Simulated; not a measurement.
Results of a calculation; reference values are marked as such.
The ytterbium ion Yb4+, 66 electrons, occupied as [Kr] 4d10 4f12 5s2 5p5.5 5f0.5 (fractional occupations, a model configuration). Code: a radial shooting solver on a logarithmic mesh with Libxc functionals. Model: scalar-relativistic Kohn-Sham, MS2 meta-GGA, spin-polarised, spherical densities, finite nucleus; open shells are filled with parallel spins first (spin-orbit coupling, left out, can overturn this in heavy ions); meta-GGA in the generalised Kohn-Sham scheme; Fermi nuclear charge, rms radius 5.3108 fm.

Normalised radial functions P(r) = r R(r), r in bohr:

r,5p down,5f up
0.001802,0.0037,0.0000
0.002461,0.0063,0.0000
0.003336,0.0104,0.0000
0.004521,0.0172,0.0000
0.006176,0.0286,0.0000
0.00837,0.0460,0.0000
0.01143,0.0732,0.0000
0.0155,0.1107,0.0001
0.02117,0.1597,0.0002
0.02869,0.2099,0.0005
0.03889,0.2417,0.0014
0.05312,0.2182,0.0037
0.072,0.1024,0.0094
0.09836,-0.1100,0.0224
0.1333,-0.3087,0.0471
0.1807,-0.3132,0.0874
0.2468,-0.0011,0.1415
0.3345,0.4110,0.1891
0.457,0.4772,0.2029
0.6193,-0.0026,0.1607
0.8394,-0.6740,0.0617
1.147,-1.0117,-0.0902
1.554,-0.8335,-0.2729
2.123,-0.4152,-0.4613
2.877,-0.1231,-0.5741
3.931,-0.0176,-0.5240
5.327,-0.0011,-0.3105
7.22,0.0000,-0.1023
9.864,0.0000,-0.0141

5p down: eigenvalue -76.709 eV, 3 radial nodes at r = 0.0847, 0.247, 0.619 bohr, <r> = 1.33 bohr, 90 % of the charge inside 1.93 bohr. 5f up: eigenvalue -18.037 eV, 1 radial node at r = 0.964 bohr, <r> = 3.51 bohr, 90 % of the charge inside 5.18 bohr.

Run time: the calculation behind this took 0.22 s (wall time) on one thread (processor not recorded).
